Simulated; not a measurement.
A set of 12 reactions (group exchange), with CCSD(T)/CBS values in kJ/mol:

```tsv
reaction	ΔE
`C[Se]C(O)O` + `[SiH3]Cl` → `C[Se][SiH2]Cl` + `OCO`	-103.9
`F[SiH2]C=S` + `CC(F)F` → `CC(F)(F)[SiH2]F` + `C=S`	36.2
`N[Si](N)(F)F` + `C=NC(O)O` → `C=N[Si](N)(N)F` + `OC(O)F`	123.0
`BC[SiH3]` + `F[SiH]([SiH3])Cl` → `F[Si]([SiH3])([SiH3])Cl` + `BC`	15.5
`C[SiH](Cl)C#CO` + CH₃NH₂ → `C[SiH](N)Cl` + `CC#CO`	-70.5
`SC[SiH2][SeH]` + `O=CO[SiH3]` → `O=C([SeH])O[SiH3]` + `[SiH3]CS`	87.4
`B[Se]C(C)O` + CH₃OH → `B[SeH]` + `CC(O)CO`	-18.9
`C=[CH][AlH][CH2][SiH3]` + BH₃ → `[BH2][AlH][CH2][SiH3]` + `C=C`	36.1
`N[Si](N)(F)F` + `CO[SiH2]N` → `N[SiH2]O[Si](N)(F)F` + CH₃NH₂	-72.4
`FC1C=C1[SiH3]` + `C/C=N/C` → `C/N=C\[SiH3]` + `CC1=CC1F`	40.4
`[GeH3][SiH2][GeH2][GeH3]` + `C=NCF` → `C=N[CH](F)[GeH3]` + `[GeH3][SiH2][GeH3]`	82.1
`C[Se]C(O)O` + CH₄ → `C[Se]C` + `OCO`	13.0
```

Isolated molecules relaxed with PBE0-D4/def2-TZVP; ΔE leaves out vibrations. CCSD(T)/CBS is the MP2 limit (def2-TZVPP, def2-QZVPP) plus CCSD(T) − MP2 in def2-TZVPP, frozen cores. This one scheme is used for every species. Double bonds are as drawn, so ΔE can hold a change between cis and trans. DFT in def2-TZVPP. B3LYP here is the variant with VWN-RPA as its local correlation; programs differ in this. For Ge, Se outer-core shells are correlated without core-valence functions, which leaves a few kJ/mol of doubt a bond. Scalar relativity is left out up to krypton. One conformer a species, not always the lowest.

Task: Give the mean, mean absolute and largest difference (level minus CCSD(T)/CBS, kJ/mol) for: PBE-D4, r2SCAN-D4, ωB97M-V, B2PLYP, PBE, PBE0, B3LYP, HF/def2-TZVPP, CCSD/def2-TZVPP, CCSD(T)/def2-TZVPP, HF/def2-QZVPP, MP2/def2-QZVPP, SCS-MP2/def2-QZVPP, HF/CBS(def2). (Estimate.)

Result: The calculation gave: 
```
             level  mean  mean absolute  largest
            PBE-D4  -2.3            7.2    -13.8
         r2SCAN-D4  -1.1            3.7    -11.4
           ωB97M-V  -1.1            3.6     -9.8
            B2PLYP  -0.3            2.4     -8.7
               PBE  -2.5            6.9    -14.3
              PBE0  -2.4            4.2    -10.3
             B3LYP  -1.9            3.9    -12.2
     HF/def2-TZVPP  -2.1            6.0    -15.3
   CCSD/def2-TZVPP  -0.7            2.3     -5.5
CCSD(T)/def2-TZVPP   0.0            2.0     -6.3
     HF/def2-QZVPP  -2.2            6.1    -16.1
    MP2/def2-QZVPP   2.6            3.1     10.5
SCS-MP2/def2-QZVPP   1.6            2.9      7.6
      HF/CBS(def2)  -2.2            6.2    -16.3
```

The largest T1 diagnostic in the set is 0.016, for `C=S` (customary mark 0.02).

CCSD(T)/CBS is a level of theory with its own doubt, and the functionals carry their triple-zeta basis error, so these figures describe this set and don't rank the functionals.

Wall-clock times of runs on species here (4 to 14 atoms): PBE-D4/def2-TZVPP single point (44 runs), 0.3 to 11 s each on 2 to 4 threads, plus one NVIDIA H100 GPU for 2 of the runs; B97M-V/def2-TZVPP single point (33 runs), 1 to 23 s each on 2 to 4 threads, plus one NVIDIA H100 GPU for one of the runs; MP2/def2-QZVPP single point (34 runs), 4.9 to 60 s each on 2 to 4 threads, plus one NVIDIA H100 GPU for 2 of the runs; PBE0-D4/def2-TZVP vibrational analysis (33 runs), 1.7 s to 6.4 min each on 2 to 4 threads, plus one NVIDIA H100 GPU for 2 of the runs. They ran on various AMD EPYC, Arm Neoverse and Intel Xeon processors (where recorded). Some hosts and some GPUs were shared, so the times are rough. The program was a development build.
